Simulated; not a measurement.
## Ligand exchange: C4H10O + SnH2(CH3)(SiH3) → C3H10OSi + SnH2(CH3)2

Species: C4H10O (2-methoxypropane) `COC(C)C`, singlet; SnH2(CH3)(SiH3), singlet; C3H10OSi `CC(C)O[SiH3]`, singlet; SnH2(CH3)2, singlet. The partners trade CH3 for SiH3: O–CH3 and Sn–SiH3 bonds give way to O–SiH3 and Sn–CH3.

Shapes, held fixed at every level: PBE0-D4/def2-TZVP. Flexible molecules stand in one conformer, not always the lowest. Programs: an electronic-structure code. The zero-point and thermal change to 298 K, harmonic and unscaled (PBE0-D4/def2-TZVP), is -3.1 kJ/mol.

(1) Estimate ΔH(298 K) of this reaction.

Results:

(1) The highest level, CCSD(T)/def2-TZVPP, gives ΔH(298 K) = -132.0 kJ/mol; the levels span -138.5 to -108.3. The column of differences is taken from that level and isn't an error. No measured value is set beside it here. For atoms past krypton def2 sets carry core potentials with scalar relativity. Correlated rows may include outer-core shells of Sn, which these sets cover unevenly.

```
              level                    kind  ΔH(298 K) (kJ/mol)  less CCSD(T)/def2-TZVPP
      HF/def2-TZVPP            Hartree–Fock              -138.5                     -6.5
  PBE-D4/def2-TZVPP                     GGA              -108.3                    +23.7
B3LYP-D4/def2-TZVPP           global hybrid              -126.0                     +6.0
BHLYP-D4/def2-TZVPP           global hybrid              -132.1                     -0.1
 wB97M-V/def2-TZVPP  range-separated hybrid              -130.3                     +1.7
    CCSD/def2-TZVPP   coupled cluster or CI              -133.3                     -1.3
 CCSD(T)/def2-TZVPP   coupled cluster or CI              -132.0                      0.0
```

Cost: 24 timed runs behind this (inputs of 11 to 15 atoms) took 1.1 s to 17 min of wall time each (median 6 s), on 4 threads of Arm Neoverse V2 or Intel Xeon 6975P-C (where recorded). Of these: PBE-D4/def2-TZVPP single point (4 runs), 1.1 to 3.4 s each; B3LYP-D4/def2-TZVPP single point (4 runs), 1.7 to 6.5 s each; wB97M-V/def2-TZVPP single point (4 runs), 3.7 to 15 s each; CCSD(T)/def2-TZVPP single point (4 runs), 24 s to 17 min each. This isn't a like-for-like benchmark. Some hosts were shared, so the times are rough. The program was a development build.
